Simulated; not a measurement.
A nudged elastic band was laid between two geometries of C₂H₈BClGe (13 atoms, charge 0, multiplicity 1).

Theory: RKS revPBE-D4/def2-SVP.

```yaml
movable_images: 7
climbing_image: yes
spring: 5.0 eV/Å²
optimiser: quadratic models (default)
start_path: through a guess of the saddle point
force_threshold: 0.05 eV/Å
iteration_limit: 60
end_points: relaxed
```

Initial state:

```xyz
13
Properties=species:S:1:pos:R:3
B -1.471 -0.238 -0.577
C 0.018 -0.537 -0.317
C 0.469 -1.283 0.947
Ge 0.516 1.431 -0.184
Cl 1.120 2.102 -2.177
H -2.273 -0.257 0.342
H -1.839 0.133 -1.678
H 0.602 -0.809 -1.221
H -0.085 -0.938 1.844
H 0.260 -2.368 0.838
H 1.555 -1.176 1.152
H -0.606 2.388 0.296
H 1.753 1.517 0.749
```

Final state:

```xyz
13
Properties=species:S:1:pos:R:3
B -1.520 -0.140 -0.476
C -0.042 -0.543 -0.303
C 0.435 -1.293 0.949
Ge 0.606 1.384 -0.254
Cl 1.133 1.963 -2.297
H -2.259 -0.080 0.493
H -1.931 0.230 -1.561
H 0.460 -0.878 -1.235
H 0.139 -2.361 0.882
H 1.537 -1.265 1.080
H -0.030 -0.888 1.871
H -0.410 2.435 0.267
H 1.903 1.400 0.599
```

Question: What changes between the two ends?

Answer: No bond is made or broken. The dihedral Ge4–C2–C3–H11 goes from -56 to 66°. The two ends are copies of one structure, up to a mirror image or an exchange of like atoms.

Question: What energy profile does the band end with?

Answer: The forces met the threshold. The highest image is number 4 of 0 to 8, 0.095 eV above the ends, which have the same energy within 2 meV. A vibrational analysis at the climbing image gives one clearly imaginary mode, 194i cm⁻¹: a first-order saddle point.

```tsv
image	path coordinate (Å)	energy (eV)	dihedral Ge4–C2–C3–H11 (°)
0	0.00	0.000	-56
1	0.54	0.009	-48
2	1.08	0.042	-30
3	1.62	0.082	-11
4	2.17	0.095	5
5	2.65	0.082	21
6	3.13	0.045	38
7	3.62	0.011	54
8	4.10	0.000	66
```

Question: What is the geometry of the highest image?

Answer: 
```xyz
13
Properties=species:S:1:pos:R:3:forces:R:3
B -1.510 -0.147 -0.518 0.01 0.00 0.00
C -0.035 -0.532 -0.290 -0.01 -0.01 0.00
C 0.408 -1.295 0.978 0.00 0.00 0.00
Ge 0.623 1.388 -0.255 0.00 -0.01 0.01
Cl 1.054 2.000 -2.311 0.00 0.01 0.01
H -2.301 -0.150 0.411 0.00 0.00 0.00
H -1.873 0.267 -1.605 0.00 0.00 0.00
H 0.488 -0.857 -1.213 0.00 0.00 0.00
H -0.463 -1.745 1.495 0.00 0.00 0.00
H 1.110 -2.112 0.720 0.00 0.00 0.00
H 0.930 -0.662 1.728 0.00 0.00 0.00
H -0.368 2.423 0.341 0.00 0.01 -0.01
H 1.959 1.387 0.534 0.00 0.00 0.00
```

Question: What are the harmonic wavenumbers there?

Answer: 194i, 39, 116, 159, 235, 336, 376, 409, 432, 518, 617, 736, 778, 838, 882, 933, 977, 1017, 1054, 1098, 1186, 1288, 1359, 1421, 1429, 2070, 2086, 2496, 2585, 2965, 3012, 3039, 3071 cm⁻¹.

Time of the run: 7.1 min on 2 threads of Arm Neoverse V2 (shared host), peak memory 0.19 GiB.
